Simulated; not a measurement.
Consider the formal exchange of groups at a B–C bond: `CB(O)C(=N)S` + ethanol → `CB(C)O` + `N=C(S)CO`.

Calculated with an electronic-structure code (gas phase, PBE0-D4/def2-TZVP geometries, no zero-point term in ΔE). CCSD(T)/CBS is the MP2 limit (def2-TZVPP, def2-QZVPP) plus CCSD(T) − MP2 in def2-TZVPP, frozen cores. Functionals use def2-TZVPP. B3LYP here is the variant with VWN-RPA as its local correlation; programs differ in this. Each species was taken in one conformer, which may not be the lowest.

`CB(O)C(=N)S`:

Z-matrix (Å, degrees):
```
C
B 1 1.566
H 1 1.095 2 110.7
H 1 1.095 2 110.7 3 -117.5
H 1 1.093 2 113.7 3 121.2
O 2 1.355 1 122.6 3 -120.9
C 2 1.597 1 125.0 3 59.2
H 6 0.960 2 113.9 1 -0.0
N 7 1.271 2 123.6 1 179.1
S 7 1.769 2 120.7 1 -0.8
H 9 1.021 7 109.4 2 0.1
H 10 1.340 7 97.1 2 -0.1
```

`CCO`:

Cartesian coordinates in Å:
```
C 0.002 -0.686 -0.603
C 0.385 0.365 0.416
O -0.558 1.415 0.503
H 0.777 -1.454 -0.678
H -0.135 -0.234 -1.588
H -0.931 -1.184 -0.323
H 1.326 0.842 0.134
H 0.542 -0.100 1.400
H -1.408 1.036 0.740
```

`CB(C)O`:

```xyz
11

C    -1.361   -0.563    0.246
B    -0.138    0.334   -0.156
C     1.350   -0.127    0.082
O    -0.419    1.542   -0.723
H    -2.310   -0.027    0.213
H    -1.432   -1.412   -0.446
H    -1.235   -1.002    1.241
H     2.104    0.493   -0.414
H     1.567   -0.107    1.157
H     1.505   -1.164   -0.231
H     0.369    2.032   -0.968
```

`N=C(S)CO`:

```xyz
10

N     1.677    0.631    0.593
C     0.711   -0.066    0.175
S     0.646   -1.832    0.227
C    -0.462    0.632   -0.479
O    -1.713    0.037   -0.233
H     2.441    0.069    0.966
H    -0.622   -1.921   -0.213
H    -0.423    1.679   -0.165
H    -0.315    0.595   -1.562
H    -1.941    0.177    0.691
```

```tsv
level	ΔE (kcal/mol)
PBE-D4	-6.1
B3LYP-D4	-5.1
ωB97M-V	-5.3
CCSD/CBS(def2)	-4.5
```

Task: What does CCSD(T)/CBS give? (Best estimate.)

Result: Computed: -4.5 kcal/mol. The listed levels differ from it by -1.6, -0.6, -0.8, 0.0 kcal/mol.

Largest T1 diagnostic among the species: 0.014.

CCSD(T)/CBS has its own doubt, a few kJ/mol and more with outer-core shells, so smaller differences from it don't rank the levels.

Wall-clock times of runs on species here (9 to 12 atoms): PBE-D4/def2-TZVPP single point (4 runs), 2.1 to 3.5 s each; B3LYP-D4/def2-TZVPP single point (4 runs), 2.5 to 13 s each; wB97M-V/def2-TZVPP single point (4 runs), 7 to 14 s each; MP2/def2-QZVPP single point (4 runs), 15 to 32 s each; PBE0-D4/def2-TZVP relaxation (4 runs), 14 to 38 s each; PBE0-D4/def2-TZVP vibrational analysis (3 runs), 63 s to 3.3 min each. They ran on 2 to 4 threads of AMD EPYC 7R43 or Arm Neoverse V1 (where recorded). Some hosts were shared, so the times are rough. The program was a development build.
